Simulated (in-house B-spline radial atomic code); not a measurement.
# U³⁺: [Ne] 3s2 (3p1/2)1 (3p3/2)4 3d10 4s2 4p6 4d10 4f14 5s2 5p6 5d10 5f4 6s2 6p6 (with a hole in an inner shell)

Level of theory: Dirac-Hartree-Fock, average of the jj configuration, Fermi nucleus of rms radius 5.8571 fm; calculated with an all-electron radial atomic-structure program (B-spline basis).

Z_r = [3n² - l(l+1)]/(2<r>); Z_e = n√(-2ε); the last column is Slater's effective charge. Values are occupation-weighted means over j. An effective charge above Z reflects the relativistic contraction of the inner shells.

| shell | electrons | ε (eV) | <r> (bohr) | Z_r | Z_e | Slater |
| --- | --- | --- | --- | --- | --- | --- |
| 1s | 2 | -116630 | 0.01366 | 109.84 | 92.59 | 91.70 |
| 2s | 2 | -22080 | 0.05648 | 106.22 | 80.57 | 87.85 |
| 2p | 6 | -18716 | 0.05259 | 95.07 | 74.18 | 87.85 |
| 3s | 2 | -5709.8 | 0.1467 | 92.05 | 61.46 | 81.10 |
| 3p | 5 | -4638.3 | 0.1524 | 82.02 | 55.39 | 81.10 |
| 3d | 10 | -3774.9 | 0.1377 | 76.23 | 49.97 | 71.85 |
| 4s | 2 | -1534.1 | 0.3177 | 75.55 | 42.47 | 65.10 |
| 4p | 6 | -1207.4 | 0.3388 | 67.89 | 37.68 | 65.10 |
| 4d | 10 | -835.46 | 0.3526 | 59.56 | 31.34 | 53.85 |
| 4f | 14 | -459.7 | 0.3467 | 51.91 | 23.25 | 42.45 |
| 5s | 2 | -375.64 | 0.6639 | 56.48 | 26.27 | 35.35 |
| 5p | 6 | -269.61 | 0.7387 | 49.41 | 22.26 | 35.35 |
| 5d | 10 | -142.19 | 0.8678 | 39.75 | 16.16 | 21.85 |
| 6s | 2 | -81.704 | 1.473 | 36.67 | 14.70 | 11.85 |
| 6p | 6 | -52.674 | 1.753 | 30.23 | 11.81 | 11.85 |
| 5f | 4 | -33.795 | 1.314 | 23.98 | 7.88 | 13.95 |

The least bound orbital is 5f7/2 at -33.44 eV, while the most diffuse is 6p3/2 (<r> = 1.821 bohr against 1.325 bohr): energy order and size order differ. The part-filled 3p shell lies below the filled 6p shell in orbital energy.

For the 1s electron the small component carries 12.7 % of the norm, the zero-frequency Breit interaction raises the level by 504.9 eV, self-energy by 350.1 eV, and vacuum polarisation lowers it by 87.21 eV.

Cost: the run behind this needed 1.3 s of wall time on one thread (processor not recorded).
